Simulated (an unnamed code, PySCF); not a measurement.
Molecule: CH5O2Sn (charge 0, doublet). It need not be the lowest isomer of its formula. 
Coordinates optimised at B3LYP-D3(BJ)/def2-TZVP (unnamed code):
SMILES: [OH][Sn]([CH3])[OH]
```xyz
9

C      2.0569    -0.3476    -0.1798
Sn    -0.1507    -0.2220    -0.1603
O     -0.4485     1.6478    -0.7696
O     -0.7734    -0.0234     1.7360
H      2.3964     0.0652    -1.1266
H      2.3733     0.2704     0.6590
H      2.3756    -1.3790    -0.0585
H     -1.1673     2.0795    -0.2931
H     -1.0096    -0.8445     2.1801
```
Charge 0, spin multiplicity 2.

Quantity: atomisation energy (electronic, to ground-state atoms), in kcal/mol. Correlated levels leave the core frozen unless marked. UHF or UKS for open shells. Spin-orbit coupling is left out. Frozen are the shells of the preceding noble gas and the d and f shells that filled before the atom's block. Past Kr the def2 sets carry scalar-relativistic core potentials. The coupled-cluster limit lacks core correlation, which all-electron functionals hold. Basis-set limits of correlation are two-point, X^-3; Hartree-Fock from the larger set. [CCSD(T)-MP2]/basis is that difference in the basis named.

```csv
level,program,atomisation energy (kcal/mol)
HF/def2-SVP,unnamed code,488.9
HF-D4/def2-TZVPD,PySCF + dftd4,510.2
PBE-D4/def2-TZVPD,unnamed code + dftd4,749.1
revPBE-D4/def2-TZVPD,unnamed code + dftd4,727.8
revPBE/def2-TZVPD,unnamed code,717.3
r2SCAN-D3(BJ)/def2-TZVPD,unnamed code + dftd3,735.4
B97M-V/def2-TZVPD,unnamed code,734.5
PBE0/def2-SVP,unnamed code,712.1
PBE0-D3(BJ)/def2-TZVPD,unnamed code + dftd3,725.9
BHLYP-D4/def2-TZVPD,unnamed code + dftd4,698.7
BHLYP/def2-TZVPD,unnamed code,693.7
TPSSh-D4/def2-TZVPD,PySCF + dftd4,731.6
CAM-B3LYP-D3(BJ)/def2-TZVPD,unnamed code + dftd3,733.5
LC-wPBE-D4/def2-TZVPD,unnamed code + dftd4,729.9
LC-wPBE/def2-TZVPD,unnamed code,725.6
wB97X-V/def2-TZVPD,unnamed code,732.7
MP2/def2-TZVPP,unnamed code,730.6
SCS-MP2/def2-SVP,unnamed code,677.9
SCS-MP2/def2-TZVPP,unnamed code,724.6
CCSD/def2-SVP,unnamed code,664.0
"RI-MP2/CBS(def2-TZVPP,def2-QZVPP)+[CCSD(T)-MP2]/def2-TZVPP",unnamed code,738.2
```
